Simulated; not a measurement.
Isolated molecules relaxed with PBE0-D4/def2-TZVP; ΔE leaves out vibrations. CCSD(T)/CBS is the MP2 limit (def2-TZVPP, def2-QZVPP) plus CCSD(T) − MP2 in def2-TZVPP, frozen cores. DFT in def2-TZVPP. HSE06 is defined as in plane-wave codes. def2 core potentials past Kr. For Cd outer-core shells are correlated without core-valence functions, which leaves a few kJ/mol of doubt a bond. Each species was taken in one conformer, which may not be the lowest.

Consider the ligand exchange at the Si–N bond: `CCN[SiH3]` + `[OH][Cd][F]` → `[F][Cd][O][SiH3]` + `CCN`.

```
             level  ΔE (kJ/mol)  difference from CCSD(T)/CBS
         r2SCAN-D4        -57.3                          0.9
            B97M-V        -60.9                         -2.7
        r2SCANh-D4        -58.6                         -0.4
          HSE06-D4        -54.2                          4.0
          BHLYP-D4        -65.0                         -6.8
           ωB97X-V        -60.0                         -1.8
            B2PLYP        -61.2                         -3.0
CCSD(T)/def2-TZVPP        -62.6                         -4.4
     HF/def2-QZVPP        -77.9                        -19.7
    CCSD/CBS(def2)        -60.1                         -1.9
       CCSD(T)/CBS        -58.2                            0
```

Largest T1 diagnostic among the species: 0.017.

From r2SCAN to r2SCAN0 (25 % exact exchange), in def2-TZVPP and without D4, ΔE moves by −3.1 kJ/mol. Leaving LDA and LC-ωPBE aside and taking each functional with its dispersion term where it has one, the values, not all of them listed here, spread over 19.1 kJ/mol, from BHLYP-D4 to revPBE-D4. LDA lies +5.9 kJ/mol from PBE without D4.

CCSD(T)/CBS has its own doubt, a few kJ/mol and more with outer-core shells, so smaller differences from it don't rank the levels.

Wall times of runs on species here (4 to 13 atoms): revPBE-D4/def2-TZVPP single point (4 runs), 0.9 to 9.1 s each; BHLYP-D4/def2-TZVPP single point (4 runs), 1.1 to 11 s each; r2SCAN-D4/def2-TZVPP single point (4 runs), 2 to 14 s each; B97M-V/def2-TZVPP single point (4 runs), 3.3 to 21 s each; PBE0-D4/def2-TZVP relaxation (4 runs), 7.5 s to 1.7 min each; CCSD(T)/def2-TZVPP single point (4 runs), 13 s to 4.1 min each. They ran on 2 to 4 threads of AMD EPYC or Arm Neoverse V2 (where recorded). Some hosts were shared, and the program was a development build.
